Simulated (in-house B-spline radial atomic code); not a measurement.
Configurations of U7+, with energies counted from [Xe] 4f14 5d10 6s2 6p5. Computed with a radial B-spline atomic code at the basis-set limit: Dirac-Hartree-Fock, average of configuration, Fermi nucleus of rms radius 5.8571 fm. Energies include first-order Breit, QED and recoil terms.

Occupations are held fixed; configurations that lie above the ionisation limit could autoionise.

```
                         configuration  E - E(ref) (eV)  highest orbital  its <r> (bohr)
            [Xe] 4f14 5d10 6s2 6p4 8d1           78.268            8d5/2           5.631
            [Xe] 4f14 5d10 6s2 6p4 9s1           79.638            9s1/2           6.236
            [Xe] 4f14 5d10 6s1 6p5 6g1           111.85            6g7/2           4.893
             [Xe] 4f14 5d9 6s2 6p5 8s1           159.97            8s1/2           4.224
             [Xe] 4f14 5d9 5g1 6s2 6p5           162.45            5g7/2           2.976
            [Xe] 4f13 5d10 6s2 6p5 7d1           446.24            7d5/2           3.627
           [Xe] 4f13 5d10 6s2 6p5 10s1           469.45           10s1/2           8.523
            [Xe] 4f13 5d10 6s2 6p5 8g1           474.15            8g7/2           9.808
            [Xe] 4f13 5d10 6s2 6p5 9g1           477.26            9g7/2           12.87
[Kr] 4d9 4f14 5s2 5p6 5d10 6s2 6p5 9s1              837            9s1/2            6.18
```

(1) Order these further configurations by energy, lowest first.
A. [Xe] 4f13 5d10 5g1 6s2 6p5
B. [Xe] 4f14 5d9 6s2 6p5 10g1
C. [Xe] 4f14 5d10 6s1 6p5 6f1
D. [Xe] 4f14 5d10 6s1 6p5 9d1
E. [Xe] 4f14 5d10 6s2 6p4 9g1

(2) How far above the reference does [Xe] 4f13 5d10 6s2 6p5 8s1 lie?

(3) How far above the reference does [Kr] 4d9 4f14 5s2 5p6 5d10 6s2 6p5 9f1 lie?

(4) How far above the reference does [Xe] 4f14 5d10 6s1 6p5 6d1 lie?

Answers

(1) C (92.145 eV), E (94.709 eV), D (117.71 eV), B (190.08 eV), A (451.89 eV).

(2) 449.23 eV; its least bound orbital is 8s1/2 with <r> = 4.209 bohr.

(3) 847.76 eV; its least bound orbital is 9f7/2 with <r> = 9.585 bohr.

(4) 63.717 eV; its least bound orbital is 6d5/2 with <r> = 2.015 bohr.

Cost: 21 timed runs behind this took 1.6 to 2.3 s of wall time each (median 1.7 s), on one thread (processor not recorded).
